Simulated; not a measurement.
Consider the ligand exchange at the In–O bond: `CC[O][In]([F])[F]` + CH₃OH → `C[O][In]([F])[F]` + `CCO`.

Gas-phase electronic energies from the program, PBE0-D4/def2-TZVP geometries. CBS: MP2 limit from def2 TZ/QZ plus the TZ coupled-cluster correction, frozen cores. This one scheme is used for every species. Functionals use def2-TZVPP. Elements past krypton have def2 core potentials. For In outer-core shells are correlated without core-valence functions, which leaves a few kJ/mol of doubt a bond. Each species was taken in one conformer, which may not be the lowest.

```json
{"level": "PBE0", "ΔE (kJ/mol)": "4.8"}
{"level": "CCSD/def2-SVP", "ΔE (kJ/mol)": "7.3"}
```

(1) What does CCSD(T)/CBS give? (Estimate.)

Largest T1 diagnostic among the species: 0.017.

## Answers

(1) The calculation gave: +9.2 kJ/mol. The listed levels differ from it by -4.4, -1.9 kJ/mol.

Leaving LDA and LC-ωPBE aside and taking each functional with its dispersion term where it has one, the values, not all of them listed here, spread over 3.3 kJ/mol, from B2PLYP to B97M-V. LDA lies +5.2 kJ/mol from PBE without D4. The D4 term adds +3.8 kJ/mol with B3LYP and +2.1 kJ/mol with PBE0; it sums over pairs of atoms, weighted by their polarisabilities, and B3LYP, whose exchange is more repulsive, gets the larger term.

B3LYP here is the variant with VWN-RPA as its local correlation; programs differ in this.

CCSD(T)/CBS has its own doubt, a few kJ/mol and more with outer-core shells, so smaller differences from it don't rank the levels.

Wall-clock times of runs on species here (6 to 11 atoms): PBE0-D4/def2-TZVPP single point (4 runs), 1.2 to 4 s each; CCSD(T)/def2-SVP single point (4 runs), 0.55 to 19 s each; PBE0-D4/def2-TZVP relaxation (4 runs), 6 s to 1.8 min each; CCSD(T)/def2-TZVPP single point (4 runs), 6.5 s to 9.4 min each. They ran on 2 to 4 threads of Arm Neoverse V2 (where recorded). Some hosts were shared, so the times are rough. The program was a development build.
